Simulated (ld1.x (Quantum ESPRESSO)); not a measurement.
## Logarithmic derivatives: hafnium, TM semilocal

```
Element                 : hafnium
Generator               : ld1.x (Quantum ESPRESSO) 7.5
Type                    : norm-conserving Troullier–Martins (semilocal form)
Functional              : LDA (PZ)
Relativity              : scalar-relativistic
Frozen core             : [Xe] 4f14
Valence charge          : 4
Reference configuration : 5d2 6s1 6p1
Partial waves           : 6s (bound): rc 3.10 bohr; 5d (bound): rc 1.70 bohr; 6p (bound): rc 3.75 bohr
Local potential         : the p channel
Core correction         : Bessel-smoothed model core inside 1.15 bohr
```

The phase is arctan(r·u′/u) with u = r·R(r), unwrapped; energies in Ry, scanned from -2 to 5 Ry. A pole is an energy at which the radial function vanishes at the test radius. The pseudo phase is shifted by a multiple of π to meet the all-electron one at the reference energy, and phase errors are pseudo minus all-electron; the curves can meet again beyond the range given. Levels narrower than the energy grid can be missing from the lists of poles.

| channel | radius (bohr) | reference energy (Ry) | poles, all-electron | poles, pseudo | unbroken range about the reference energy with phases within 0.05 rad | phase error 1 Ry above the reference energy (rad) |
| --- | --- | --- | --- | --- | --- | --- |
| s | 4.07 | -0.46 | -0.03, 3.27 | -0.04, 2.65 | below 0.9 | -0.014 |
| p | 4.07 | -0.16 | 0.71, 4.27 | 0.67, 3.34 | below 1.3 | -0.015 |
| d | 4.07 | -0.30 | -0.18, 2.12 | -0.18, 2.11 | below 3.6 | -0.004 |

Phases in the p channel:

```tsv
E (Ry)	all-electron	pseudo
-2.00	1.379	1.377
-1.76	1.363	1.361
-1.52	1.341	1.340
-1.28	1.312	1.311
-1.04	1.270	1.268
-0.80	1.200	1.198
-0.56	1.061	1.059
-0.32	0.663	0.662
-0.08	-0.568	-0.569
0.16	-1.248	-1.252
0.40	-1.453	-1.460
0.64	-1.551	-1.561
0.88	-1.616	-1.633
1.12	-1.672	-1.701
1.36	-1.732	-1.788
1.60	-1.812	-1.952
1.84	-1.952	-2.491
2.08	-2.307	-3.940
2.32	-3.412	-4.405
2.56	-4.197	-4.550
2.80	-4.434	-4.622
3.04	-4.537	-4.668
3.28	-4.597	-4.704
3.52	-4.636	-4.736
3.76	-4.666	-4.767
4.00	-4.689	-4.803
4.24	-4.710	-4.850
4.48	-4.729	-4.929
4.72	-4.748	-5.110
4.96	-4.767	-5.896
```

Timing: the run behind this took 2.2 s (wall time) on one thread (processor not recorded).
